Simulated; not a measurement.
```yaml
crystal:
  periodic: [false, false, false]
  atoms:
    - {symbol: Co, position_ang: [-0.861905, -0.016669, -0.869246]}
    - {symbol: N, position_ang: [-0.824398, -0.045735, 1.257129]}
    - {symbol: C, position_ang: [-0.680611, 1.120898, 1.927760]}
    - {symbol: C, position_ang: [-0.755422, 1.199789, 3.322988]}
    - {symbol: C, position_ang: [-0.993402, 0.028165, 4.067481]}
    - {symbol: C, position_ang: [-1.151154, -1.179926, 3.361221]}
    - {symbol: C, position_ang: [-1.061142, -1.176042, 1.963775]}
    - {symbol: H, position_ang: [-0.512964, 2.001564, 1.283050]}
    - {symbol: H, position_ang: [-0.632902, 2.176155, 3.818775]}
    - {symbol: H, position_ang: [-1.061256, 0.057054, 5.167818]}
    - {symbol: H, position_ang: [-1.347109, -2.127247, 3.890342]}
    - {symbol: H, position_ang: [-1.171569, -2.077998, 1.333365]}
    - {symbol: N, position_ang: [1.263931, 0.053263, -0.816304]}
    - {symbol: C, position_ang: [1.955224, -1.097379, -0.645060]}
    - {symbol: C, position_ang: [3.352474, -1.150455, -0.704899]}
    - {symbol: C, position_ang: [4.076491, 0.031122, -0.956374]}
    - {symbol: C, position_ang: [3.348858, 1.222395, -1.142491]}
    - {symbol: C, position_ang: [1.950903, 1.192903, -1.066280]}
    - {symbol: H, position_ang: [1.325876, -1.987198, -0.467595]}
    - {symbol: H, position_ang: [3.866011, -2.114539, -0.560261]}
    - {symbol: H, position_ang: [5.177844, 0.022574, -1.012866]}
    - {symbol: H, position_ang: [3.861828, 2.176165, -1.349942]}
    - {symbol: H, position_ang: [1.303659, 2.079851, -1.199012]}
    - {symbol: O, position_ang: [-2.828019, 0.482784, -0.740203]}
    - {symbol: C, position_ang: [-3.145542, 1.731369, -0.892017]}
    - {symbol: O, position_ang: [-4.289532, 2.204348, -0.888144]}
    - {symbol: C, position_ang: [-1.896412, 2.689517, -1.078907]}
    - {symbol: O, position_ang: [-2.045248, 3.899191, -1.283680]}
    - {symbol: O, position_ang: [-0.750128, 2.073429, -0.964778]}
    - {symbol: O, position_ang: [-0.918547, -2.105789, -0.719305]}
    - {symbol: C, position_ang: [-1.010712, -2.745603, -1.854413]}
    - {symbol: O, position_ang: [-1.188959, -3.961689, -1.982416]}
    - {symbol: C, position_ang: [-0.834029, -1.806510, -3.120089]}
    - {symbol: O, position_ang: [-0.812915, -2.299895, -4.255220]}
    - {symbol: O, position_ang: [-0.709224, -0.549840, -2.824208]}
basis:
  gaussian: {orbitals: def2-SVPD, fitting: {mean_field: def2-universal-jkfit}}
total_charge: -2
magnetization: {spin_polarized: true, initial_magnetization: 3}
hamiltonian: {xc: {name: CAM-B3LYP}, dispersion: d3bj}
scf: {lower_state_search: off}
```

```sh
$ dft run in.yaml --threads 2 --pin off --events-out ev --progress --plain --max-ram 32768MiB --backend cuda --devices 0, --max-vram 18GiB
```

It prints (some lines left out):

```
Functional definition: CAM-B3LYP
2264 factors; integrals over basis functions are off by at most 2.2e-1 eV
2264 factors; integrals over basis functions are off by at most 4.0e-5 eV
mean field evaluation 1: about -71606.6006 eV, gradient 7.9e1 eV
mean field evaluation 2: about -71560.6238 eV, gradient 1.4e2 eV
mean field evaluation 4: about -71629.6657 eV, gradient 1.1e1 eV
mean field evaluation 8: about -71630.2213 eV, gradient 4.4e-1 eV
mean field evaluation 16: about -71630.2334 eV, gradient 7.1e-2 eV
mean field -71630.23743061 eV, -2632.3626728562 hartree, gradient 4.4e-6 eV, S^2 3.759180; 0 other end points of the search recorded, 0 dependent functions left out
reference -71630.23768257 eV, -2632.3626821156 hartree; 102, 99 occupied and 516, 519 virtual orbitals, 2264 factors
Total energy: -71631.39606690 eV, -2632.4052519546 hartree
Checks for a lower state left out: stability, starts, cluster_reference, orbital_swaps, neighbouring_geometries, increment
```

Hardware: 2 threads of AMD EPYC 7R13 on a shared host and a share (18 GiB) of an NVIDIA H100 80GB HBM3. Wall time 21 s.

A multiply charged anion in the gas phase is held together partly by the finite basis.
